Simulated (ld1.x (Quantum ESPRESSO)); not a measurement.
## Pseudopotential generation for Pa (Z = 91): ultrasoft, PBEsol, scalar-relativistic.

ld1.x (Quantum ESPRESSO) 7.5 was run on this input:

```
&input
   title='Pa', zed=91., rel=1, dft='PBESOL', iswitch=3,
   config='[Rn] 5f2 6d1 7s2 7p0',
   nld=4, rlderiv=4.10, eminld=-5.0, emaxld=5.0, deld=0.02
 /
 &inputp
   pseudotype=3, tm=.true., lloc=-1, rcloc=3.35,
   nlcc=.true., new_core_ps=.true., rcore=1.20,
   which_augfun='PSQ', rmatch_augfun=1.00,
   file_pseudopw='Pa.UPF', file_wfcaegen='ae.wfc', file_wfcncgen='nc.wfc', file_beta='beta', file_chi='chi', file_wfcusgen='us.wfc'
 /
8
6S  1  0   2.00   0.00  1.90  2.10  0.0
7S  2  0   2.00   0.00  1.90  2.10  0.0
6P  2  1   6.00   0.00  2.55  2.75  0.0
7P  3  1   0.00   0.00  2.55  2.75  0.0
6D  3  2   1.00   0.00  3.05  3.80  0.0
6D  3  2   0.00   0.80  3.05  3.80  0.0
5F  4  3   2.00   0.00  1.30  1.45  0.0
5F  4  3   0.00   0.85  1.30  1.45  0.0
 &test
   configts(1)='5f2 6s2 6p6 6d1 7s2 7p0'
 /
```

Command:

```bash
ld1.x < Pa.in > Pa.out
```

Resulting log (shortened: banner, matrices, multipoles, cross overlaps and the repeated all-electron block are left out):

```
Program LD1 v.7.5
     --------------------------- All-electron run ----------------------------

     Pa
     scalar relativistic calculation

     atomic number is 91.00
     dft =PBESOL   lsd =0 sic =0 latt =0  beta=0.20 tr2=1.0E-14
     Exchange-correlation= PBESOL
                           (   1   4  10   8   0   0   0)
     mesh =1291 r(mesh) = 100.90107 a.u. xmin = -7.00 dx = 0.01250
     1 Ry =  13.60569312 eV, c = 137.03599908

     n l     nl                  e(Ry)          e(Ha)          e(eV)
     1 0     1S 1( 2.00)     -8306.6738     -4153.3369   -113018.0546
     2 0     2S 1( 2.00)     -1546.6387      -773.3194    -21043.0918
     2 1     2P 1( 6.00)     -1289.0228      -644.5114    -17538.0481
     3 0     3S 1( 2.00)      -388.9620      -194.4810     -5292.0981
     3 1     3P 1( 6.00)      -317.2884      -158.6442     -4316.9280
     4 0     4S 1( 2.00)       -98.3342       -49.1671     -1337.9051
     4 1     4P 1( 6.00)       -74.9228       -37.4614     -1019.3768
     3 2     3D 1(10.00)      -254.2390      -127.1195     -3459.0985
     5 0     5S 1( 2.00)       -21.6541       -10.8270      -294.6188
     5 1     5P 1( 6.00)       -14.4673        -7.2336      -196.8370
     4 2     4D 1(10.00)       -51.0673       -25.5336      -694.8056
     6 0     6S 1( 2.00)        -3.3612        -1.6806       -45.7310
     5 2     5D 1(10.00)        -6.8405        -3.4202       -93.0693
     4 3     4F 1(14.00)       -25.6439       -12.8220      -348.9032
     6 1     6P 1( 6.00)        -1.6475        -0.8238       -22.4156
     5 3     5F 1( 2.00)        -0.1744        -0.0872        -2.3722
     6 2     6D 1( 1.00)        -0.1754        -0.0877        -2.3861
     7 0     7S 1( 2.00)        -0.3082        -0.1541        -4.1937
     7 1     7P 1( 0.00)        -0.0839        -0.0420        -1.1416

     final scf error:  7.8E-15 reached in  28 iterations

     Etot =  -54398.430886 Ry,  -27199.215443 Ha, -740128.357012 eV

     Ekin =   63764.280389 Ry,   31882.140194 Ha,  867557.231181 eV
     Encl = -137541.827958 Ry,  -68770.913979 Ha,-1871351.902767 eV
     Eh   =   20291.164411 Ry,   10145.582206 Ha,  276075.356088 eV
     Exc  =    -912.047729 Ry,    -456.023864 Ha,  -12409.041513 eV

     normalization and overlap integrals

     s(1S/1S) =  1.000000  <r> =   0.0139  <r2> =    0.0003  r(max) =   0.0082
     s(2S/2S) =  1.000000  <r> =   0.0582  <r2> =    0.0040  r(max) =   0.0492
     s(2P/2P) =  1.000000  <r> =   0.0541  <r2> =    0.0036  r(max) =   0.0419
     s(3S/3S) =  1.000000  <r> =   0.1502  <r2> =    0.0259  r(max) =   0.1390
     s(3P/3P) =  1.000000  <r> =   0.1543  <r2> =    0.0276  r(max) =   0.1407
     s(4S/4S) =  1.000000  <r> =   0.3259  <r2> =    0.1198  r(max) =   0.3093
     s(4P/4P) =  1.000000  <r> =   0.3507  <r2> =    0.1396  r(max) =   0.3293
     s(3D/3D) =  1.000000  <r> =   0.1403  <r2> =    0.0230  r(max) =   0.1152
     s(5S/5S) =  1.000000  <r> =   0.6817  <r2> =    0.5193  r(max) =   0.6467
     s(5P/5P) =  1.000000  <r> =   0.7680  <r2> =    0.6618  r(max) =   0.7147
     s(4D/4D) =  1.000000  <r> =   0.3643  <r2> =    0.1527  r(max) =   0.3334
     s(6S/6S) =  1.000000  <r> =   1.5082  <r2> =    2.5405  r(max) =   1.3863
     s(5D/5D) =  1.000000  <r> =   0.9068  <r2> =    0.9342  r(max) =   0.8201
     s(4F/4F) =  1.000000  <r> =   0.3623  <r2> =    0.1539  r(max) =   0.2906
     s(6P/6P) =  1.000000  <r> =   1.8638  <r2> =    3.9125  r(max) =   1.6514
     s(5F/5F) =  1.000000  <r> =   1.6146  <r2> =    3.3718  r(max) =   1.1070
     s(6D/6D) =  1.000000  <r> =   3.3272  <r2> =   13.2549  r(max) =   2.4636
     s(7S/7S) =  1.000000  <r> =   4.1152  <r2> =   19.1192  r(max) =   3.5400
     s(7P/7P) =  1.000000  <r> =   6.0870  <r2> =   42.6001  r(max) =   4.9612

     ------------------------ End of All-electron run ------------------------

     --------------------- Generating US pseudopotential ---------------------

      Generating local potential from pseudized AE potential:
      Matching radius rcloc =   3.3500

      Local pseudo, rcloc= 3.367 Estimated cut-off energy=     2.17 Ry

      Computing core charge for nlcc:

       r > 1.21 : true rho core
      Core charge pseudized with two Bessel functions
      Integrated core pseudo-charge :  25.79
      Wfc-us  6S rcutus= 2.094  Estimated cut-off energy=    12.22 Ry
      Wfc-us  7S rcutus= 2.094  Estimated cut-off energy=    23.11 Ry
      Wfc-us  6P rcutus= 2.757  Estimated cut-off energy=    11.20 Ry
      Wfc-us  7P rcutus= 2.757  Estimated cut-off energy=    20.26 Ry
      Wfc-us  6D rcutus= 3.816  Estimated cut-off energy=     7.94 Ry
      Wfc-us  6D rcutus= 3.816  Estimated cut-off energy=    14.51 Ry
      Wfc-us  5F rcutus= 1.439  Estimated cut-off energy=    74.88 Ry
      Wfc-us  5F rcutus= 1.439  Estimated cut-off energy=    78.46 Ry

     Q pseudized with Bessel functions
     Expected ecutrho=     552.3693 due to l1=  3   l2=  3

     ------------------- End of pseudopotential generation -------------------

     Computing logarithmic derivative in   4.08740
     Computing logarithmic derivative in   4.08740
     Computing the partial wave expansion
     R is outside the sphere for l=    0 j= 0.00
     R is outside the sphere for l=    0 j= 0.00
     R is outside the sphere for l=    1 j= 0.00
     R is outside the sphere for l=    1 j= 0.00
     R is outside the sphere for l=    2 j= 0.00
     R is outside the sphere for l=    2 j= 0.00
     R is outside the sphere for l=    3 j= 0.00
     R is outside the sphere for l=    3 j= 0.00

     ---------------------- Testing the pseudopotential ----------------------

     Pa
     scalar relativistic calculation

     atomic number is 91.00   valence charge is 13.00
     dft =PBESOL   lsd =0 sic =0 latt =0  beta=0.20 tr2=1.0E-14
     mesh =1291 r(mesh) = 100.90107 xmin = -7.00 dx = 0.01250

     n l     nl             e AE (Ry)        e PS (Ry)    De AE-PS (Ry)
     4 3     5F   1( 2.00)       -0.17435       -0.17433       -0.00002
     1 0     6S   1( 2.00)       -3.36116       -3.36114       -0.00002
     2 1     6P   1( 6.00)       -1.64752       -1.64750       -0.00002
     3 2     6D   1( 1.00)       -0.17537       -0.17536       -0.00001
     2 0     7S   1( 2.00)       -0.30823       -0.30823       -0.00000
     3 1     7P   1( 0.00)       -0.08391       -0.08390       -0.00000

     eps = 4.1E-15  iter =  6

     Etot =  -54398.430886 Ry,  -27199.215443 Ha, -740128.357012 eV
     Etotps =  -156.130622 Ry,     -78.065311 Ha,   -2124.265336 eV

     Ekin =      35.035857 Ry,      17.517929 Ha,     476.687122 eV
     Encl =    -155.314454 Ry,     -77.657227 Ha,   -2113.160798 eV
     Ehrt =      71.946508 Ry,      35.973254 Ha,     978.882111 eV
     Ecxc =     -84.173375 Ry,     -42.086687 Ha,   -1145.237106 eV
     (Ecc =     -68.735017 Ry,     -34.367509 Ha,    -935.187550 eV)
     Epseu=     -23.625159 Ry,     -11.812580 Ha,    -321.436666 eV

     ---------------------- End of pseudopotential test ----------------------
```

Generation and configuration tests took about 3.1 s on one core of a shared server CPU.

Transferability test of the new file with ld1.x, input:

```
&input
   title='Pa', zed=91., rel=1, dft='PBESOL', iswitch=2,
   config='[Rn] 5f2 6d1 7s2 7p0'
 /
 &test
   file_pseudo='Pa.UPF', nconf=8,
   configts(1)='5f2 6s2 6p6 6d1 7s2 7p0',
   configts(2)='5f2 6s2 6p6 6d1 7s1 7p0',
   configts(3)='5f2 6s2 6p6 6d1 7s0 7p0',
   configts(4)='5f2 6s2 6p6 6d0 7s0 7p0',
   configts(5)='5f2 6s2 6p6 6d1 7s1.5 7p0',
   configts(6)='5f2 6s1 6p6 6d1 7s2 7p0',
   configts(7)='5f3 6s2 6p6 6d0 7s1 7p0',
   configts(8)='5f1 6s2 6p6 6d2 7s2 7p0'
 /
```

```bash
ld1.x < Pa.test.in > Pa.test.out
```

Pseudopotential blocks of its output, shortened (energy terms left out; the distinct warnings before each block abridged to one line each):

```
     ---------------------- Testing the pseudopotential ----------------------

     n l     nl             e AE (Ry)        e PS (Ry)    De AE-PS (Ry)
     4 3     5F   1( 2.00)       -0.17435       -0.17433       -0.00002
     1 0     6S   1( 2.00)       -3.36116       -3.36114       -0.00002
     2 1     6P   1( 6.00)       -1.64752       -1.64750       -0.00002
     3 2     6D   1( 1.00)       -0.17537       -0.17536       -0.00001
     2 0     7S   1( 2.00)       -0.30823       -0.30823       -0.00000
     3 1     7P   1( 0.00)       -0.08391       -0.08390       -0.00000

     eps = 7.3E-15  iter =  6

     Etot =  -54398.430886 Ry,  -27199.215443 Ha, -740128.357012 eV
     Etotps =  -156.130623 Ry,     -78.065311 Ha,   -2124.265341 eV

     ---------------------- End of pseudopotential test ----------------------

          ---------------------- Testing the pseudopotential ----------------------

     n l     nl             e AE (Ry)        e PS (Ry)    De AE-PS (Ry)
     4 3     5F   1( 2.00)       -0.60999       -0.60961       -0.00037
     1 0     6S   1( 2.00)       -3.80079       -3.79970       -0.00109
     2 1     6P   1( 6.00)       -2.08670       -2.08609       -0.00061
     3 2     6D   1( 1.00)       -0.57653       -0.57551       -0.00102
     2 0     7S   1( 1.00)       -0.67310       -0.67281       -0.00029
     3 1     7P   1( 0.00)       -0.38654       -0.38641       -0.00013

     eps = 7.5E-15  iter = 15

     Etot =  -54397.943764 Ry,  -27198.971882 Ha, -740121.729375 eV
     Etotps =  -155.643343 Ry,     -77.821671 Ha,   -2117.635559 eV
     dEtot_ae =       0.487122 Ry
     dEtot_ps =       0.487280 Ry,   Delta E=      -0.000158 Ry

     ---------------------- End of pseudopotential test ----------------------

          ---------------------- Testing the pseudopotential ----------------------

     n l     nl             e AE (Ry)        e PS (Ry)    De AE-PS (Ry)
     4 3     5F   1( 2.00)       -1.10992       -1.10873       -0.00119
     1 0     6S   1( 2.00)       -4.30710       -4.30726        0.00016
     2 1     6P   1( 6.00)       -2.58885       -2.58836       -0.00048
     3 2     6D   1( 1.00)       -1.02719       -1.02864        0.00145
     2 0     7S   1( 0.00)       -1.06861       -1.06834       -0.00026
     3 1     7P   1( 0.00)       -0.72292       -0.72252       -0.00039

     eps = 5.4E-15  iter = 15

     Etot =  -54397.075602 Ry,  -27198.537801 Ha, -740109.917429 eV
     Etotps =  -154.775174 Ry,     -77.387587 Ha,   -2105.823522 eV
     dEtot_ae =       1.355284 Ry
     dEtot_ps =       1.355449 Ry,   Delta E=      -0.000164 Ry

     ---------------------- End of pseudopotential test ----------------------

          Warning: n=1, l=0 expected 0 nodes, found 1
     ---------------------- Testing the pseudopotential ----------------------

     n l     nl             e AE (Ry)        e PS (Ry)    De AE-PS (Ry)
     4 3     5F   1( 2.00)       -1.78626       -1.77233       -0.01393  !
     1 0     6S   1( 2.00)       -4.99590       -5.02086        0.02496  !
     2 1     6P   1( 6.00)       -3.25599       -3.26255        0.00656  !
     3 2     6D   1( 0.00)       -1.60753       -1.65141        0.04388  !
     2 0     7S   1( 0.00)       -1.56387       -1.57128        0.00741  !
     3 1     7P   1( 0.00)       -1.14330       -1.14591        0.00261

     eps = 2.6E-15  iter = 10

     Etot =  -54395.763441 Ry,  -27197.881721 Ha, -740092.064574 eV
     Etotps =  -153.440075 Ry,     -76.720038 Ha,   -2087.658579 eV
     dEtot_ae =       2.667445 Ry
     dEtot_ps =       2.690547 Ry,   Delta E=      -0.023102 Ry

     ---------------------- End of pseudopotential test ----------------------

          ---------------------- Testing the pseudopotential ----------------------

     n l     nl             e AE (Ry)        e PS (Ry)    De AE-PS (Ry)
     4 3     5F   1( 2.00)       -0.38295       -0.38296        0.00001
     1 0     6S   1( 2.00)       -3.57146       -3.57078       -0.00067
     2 1     6P   1( 6.00)       -1.85795       -1.85769       -0.00027
     3 2     6D   1( 1.00)       -0.36855       -0.36777       -0.00079
     2 0     7S   1( 1.50)       -0.48577       -0.48567       -0.00010
     3 1     7P   1( 0.00)       -0.22960       -0.22960       -0.00000

     eps = 1.9E-16  iter = 11

     Etot =  -54398.232995 Ry,  -27199.116498 Ha, -740125.664566 eV
     Etotps =  -155.932626 Ry,     -77.966313 Ha,   -2121.571453 eV
     dEtot_ae =       0.197891 Ry
     dEtot_ps =       0.197997 Ry,   Delta E=      -0.000106 Ry

     ---------------------- End of pseudopotential test ----------------------

          Warning: n=2, l=1 expected 0 nodes, found 1
     Warning: n=4, l=3 expected 0 nodes, found 1
     ---------------------- Testing the pseudopotential ----------------------

     n l     nl             e AE (Ry)        e PS (Ry)    De AE-PS (Ry)
     4 3     5F   1( 2.00)       -0.91895       -0.91389       -0.00506  !
     1 0     6S   1( 1.00)       -4.11044       -4.12002        0.00958  !
     2 1     6P   1( 6.00)       -2.34257       -2.34365        0.00109
     3 2     6D   1( 1.00)       -0.72124       -0.73517        0.01394  !
     2 0     7S   1( 2.00)       -0.76335       -0.76412        0.00077
     3 1     7P   1( 0.00)       -0.43764       -0.43687       -0.00077

     eps = 8.3E-15  iter =  9

     Etot =  -54394.709742 Ry,  -27197.354871 Ha, -740077.728267 eV
     Etotps =  -152.402637 Ry,     -76.201318 Ha,   -2073.543504 eV
     dEtot_ae =       3.721144 Ry
     dEtot_ps =       3.727986 Ry,   Delta E=      -0.006842 Ry

     ---------------------- End of pseudopotential test ----------------------

          ---------------------- Testing the pseudopotential ----------------------

     n l     nl             e AE (Ry)        e PS (Ry)    De AE-PS (Ry)
     4 3     5F   1( 3.00)       -0.42540       -0.41197       -0.01343  !
     1 0     6S   1( 2.00)       -3.61428       -3.64373        0.02945  !
     2 1     6P   1( 6.00)       -1.94335       -1.95222        0.00887  !
     3 2     6D   1( 0.00)       -0.50917       -0.55942        0.05025  !
     2 0     7S   1( 1.00)       -0.63130       -0.63661        0.00531  !
     3 1     7P   1( 0.00)       -0.36484       -0.36620        0.00137

     eps = 3.1E-15  iter = 12

     Etot =  -54397.918836 Ry,  -27198.959418 Ha, -740121.390217 eV
     Etotps =  -155.583418 Ry,     -77.791709 Ha,   -2116.820239 eV
     dEtot_ae =       0.512050 Ry
     dEtot_ps =       0.547205 Ry,   Delta E=      -0.035155 Ry

     ---------------------- End of pseudopotential test ----------------------
```

The test run then stopped with an error in chargeps: “negative rho”.
